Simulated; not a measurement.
Correlation energies from several functionals, in hartree. Species: Xe [Xe]; S4+ [Ne] 3s2; Ba [Xe] 6s2; Se+ [Ar] 3d10 4s2 4p3. Calculated with a radial shooting solver on a logarithmic mesh with Libxc functionals: non-relativistic Kohn-Sham, PBE, spin-polarised, spherical densities, point nucleus. Every spin shell is full or empty, so the densities are truly spherical. Functionals are evaluated on that one density, not self-consistently.

functional,Xe,S4+,Ba,Se+
PW92,-5.1784,-1.0300,-5.3562,-2.9851
VWN5,-5.2004,-1.0349,-5.3786,-2.9995
PZ,-5.1791,-1.0281,-5.3572,-2.9793
Wigner,-2.8816,-0.63348,-2.9696,-1.6819
Chachiyo,-5.1111,-1.0130,-5.2879,-2.9397
PBEsol,-3.2957,-0.53299,-3.4026,-1.8161
LYP,-2.7456,-0.52079,-2.8321,-1.5824
P86,-3.3082,-0.51918,-3.4225,-1.8037
OP (B88),-2.6664,-0.50236,-2.7457,-1.5218
TPSS,-2.9189,-0.45297,-3.0117,-1.5890
revTPSS,-2.9544,-0.46432,-3.0496,-1.6133
SCAN,-2.9061,-0.45514,-3.0165,-1.5934
r2SCAN,-2.9247,-0.45938,-3.0357,-1.6055
Tao-Mo,-2.8186,-0.40892,-2.9105,-1.5143

Cost: 4 timed runs behind this took 0.13 to 0.29 s of wall time each, on one thread (processor not recorded).
